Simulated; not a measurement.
Relaxation path of C2H9FSi2 (intended: SMILES C[Si](C)(F)[SiH3]) (positions of Si2 and C3 exchanged). Method: PBE0/def2-TZVP, restricted.

SMILES: C[Si](C)(F)[SiH3]
```xyz
14

C      1.0183    -1.4856    -0.2987
Si     0.8414     1.5538    -0.4592
C      0.2751     0.0412     0.4759
F      0.7688     0.1548     2.0840
Si    -1.9512    -0.0931     0.3873
H      0.6918    -1.5595    -1.3563
H      0.6792    -2.3840     0.2568
H      2.1248    -1.4200    -0.2566
H      0.3973     2.4603     0.0009
H      0.5150     1.4779    -1.5168
H      1.9478     1.6214    -0.4173
H     -2.3748    -0.1920    -1.0172
H     -2.3970    -1.2861     1.1219
H     -2.5365     1.1108     0.9953
```
Charge 0, spin multiplicity 1.

Energy above the end point at the optimiser's evaluations (trial steps that it rejected included):

(evaluation, kcal/mol): (1, 220.43); (2, 61.43); (3, 6.53); (4, 0.50); (5, 0.21); (6, 0.01); (7, 0.00); (8, 0.00); (9, 0.00); (10, 0.00)

Distances along the way (Å):

```
evaluation  C1–Si2  Si2–F4  Si2–Si5  C3–H9
----------  ------  ------  -------  -----
1             3.05    2.90     3.35   2.47
2             2.95    2.73     3.24   2.63
4             2.85    2.69     3.12   2.77
6             2.84    2.67     3.18   2.79
8             2.84    2.67     3.17   2.79
10            2.84    2.67     3.17   2.79
```

Outcome: it rearranges, SMILES CC(F)([SiH3])[SiH3]; minimum (Cs). Another start of this set ends 72.2 kcal/mol lower at this level (the intended structure, SMILES C[Si](C)(F)[SiH3]; Cs).
